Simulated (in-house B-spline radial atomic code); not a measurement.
Successive ionisation energies of astatine; each step leads to the configuration of the next row (after the last: bare). NIST's values go from ground level to ground level; the uncertainty of those that are theory runs from under 0.1 % in few-electron ions to several per cent in heavy many-electron ones. Computed with an all-electron radial atomic-structure program (B-spline basis): non-relativistic Hartree-Fock, average of the configuration, point nuclei.

This level leaves out relativity, spin-orbit splitting included, which matters for heavy ions.

| ion | configuration | ionisation energy (eV) | tabulated value (eV) | tabulated kind | computed minus tabulated (eV) | highest orbital | largest mean radius (bohr) |
| --- | --- | --- | --- | --- | --- | --- | --- |
| At70+ | [Ne] 3s2 3p3 | 8291.7 | 8480 | tabulated theory | -188 | 3p | 0.17288 |
| At71+ | [Ne] 3s2 3p2 | 8435.2 | 9330 | tabulated theory | -895 | 3p | 0.17234 |
| At72+ | [Ne] 3s2 3p1 | 8579.5 | 9500 | tabulated theory | -921 | 3p | 0.17181 |
| At73+ | [Ne] 3s2 | 8852.6 | 9830 | tabulated theory | -977 | 3s | 0.17128 |
| At74+ | [Ne] 3s1 | 8995.2 | 9990 | tabulated theory | -995 | 3s | 0.17068 |
| At75+ | [He] 2s2 2p6 | 20908.5 | 21210 | tabulated theory | -302 | 2p | 0.073429 |
| At76+ | [He] 2s2 2p5 | 21288.0 | 21600 | tabulated theory | -312 | 2p | 0.073165 |
| At77+ | [He] 2s2 2p4 | 21670.4 | 22030 | tabulated theory | -360 | 2p | 0.072903 |
| At78+ | [He] 2s2 2p3 | 22055.5 | 22420 | tabulated theory | -365 | 2p | 0.072643 |
| At79+ | [He] 2s2 2p2 | 22443.4 | 25580 | tabulated theory | -3137 | 2p | 0.072384 |
| At80+ | [He] 2s2 2p1 | 22834.1 | 26090 | tabulated theory | -3256 | 2p | 0.072127 |
| At81+ | [He] 2s2 | 23319.6 | 26730 | tabulated theory | -3410 | 2s | 0.071872 |
| At82+ | [He] 2s1 | 23661.8 | 27139 | tabulated theory | -3477 | 2s | 0.071636 |
| At83+ | 1s2 | 96858.5 | 107930 | tabulated theory | -11071 | 1s | 0.017725 |
| At84+ | 1s1 | 98301.1 | 109887.2 | tabulated theory | -11586 | 1s | 0.017647 |

Problem. Where is the largest jump?

Solution. From At82+ to At83+, by a factor of 4.09 (23662 to 96859 eV); the highest orbital goes from 2s to 1s.

Time and hardware: 15 timed runs behind this took 0.01 to 0.04 s of wall time each (median 0.03 s), on one thread (processor not recorded).
